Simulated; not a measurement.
Task: These are the eigenvalues of the occupied orbitals of an atom or ion with whole-number occupations (hartree). Calculated with a radial shooting solver on a logarithmic mesh with Libxc functionals: Dirac Kohn-Sham, BLYP, spin-unpolarised, spherical densities, point nucleus.

orbital  eigenvalue
1s1/2     -6254.264
2s1/2     -1243.224
2p1/2     -1202.798
2p3/2     -893.2833
3s1/2     -328.5611
3p1/2     -310.5449
3p3/2     -236.4573
3d3/2     -210.4065
3d5/2     -197.0951
4s1/2     -91.34631
4p1/2     -82.96049
4p3/2     -62.24851
4d3/2     -49.76263
4d5/2     -46.27778
4f5/2     -29.84412
4f7/2     -28.83962
5s1/2     -22.62150
5p1/2     -19.04174
5p3/2     -13.34265
5d3/2      -8.29308
5d5/2      -7.47195
6s1/2      -3.88819
6p1/2      -2.71942
6p3/2      -1.69830
5f5/2      -1.69111
5f7/2      -1.54119
7s1/2      -0.53695
6d3/2      -0.49208

Which element is it, and in what charge state? The configuration may be excited. Open shells, if any, fill j = l - 1/2 first.

Result: Z = 107, bohrium, charge +1: Bh+ in [Rn] 5f14 6d4 7s2. The list shows which subshells hold electrons but not how many an open one holds; the 1s level, -6254.3 hartree, gives Z - s = 111.8 by -(Z - s)^2/2, which with screening and relativity narrows Z to a few neighbours, and the depths of the outer levels then fix element, charge and occupations together.

Run time: the run behind this took 0.25 s of wall time on one thread (processor not recorded).
